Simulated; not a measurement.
GaMe2Br (C₂H₆BrGa). Total charge 0; singlet. Geometry r2SCAN-D4/def2-SVP; atoms count from 1.

```xyz
10

Ga    0.005    0.095   -0.534
C     0.564   -1.702   -0.003
H    -0.279   -2.230    0.474
H     1.376   -1.647    0.740
H     0.906   -2.291   -0.865
C    -0.573    1.598    0.577
H     0.271    1.949    1.195
H    -1.373    1.283    1.266
H    -0.932    2.437   -0.034
Br    0.035    0.507   -2.817
```

Estimate the Mulliken populations from the PBE0/def2-TZVP orbitals of the program.


```json
{"atom": "Ga1", "charge (e)": "0.54"}
{"atom": "C2", "charge (e)": "-0.56"}
{"atom": "H3", "charge (e)": "0.15"}
{"atom": "H4", "charge (e)": "0.15"}
{"atom": "H5", "charge (e)": "0.16"}
{"atom": "C6", "charge (e)": "-0.56"}
{"atom": "H7", "charge (e)": "0.15"}
{"atom": "H8", "charge (e)": "0.15"}
{"atom": "H9", "charge (e)": "0.16"}
{"atom": "Br10", "charge (e)": "-0.34"}
```
Mulliken values and Mayer orders depend strongly on the basis.

And the Mayer bond orders between bonded heavy atoms (over 0.3)?

Ga1–C2 1.00 (1.96 Å); Ga1–C6 1.00 (1.96 Å); Ga1–Br10 1.02 (2.32 Å).
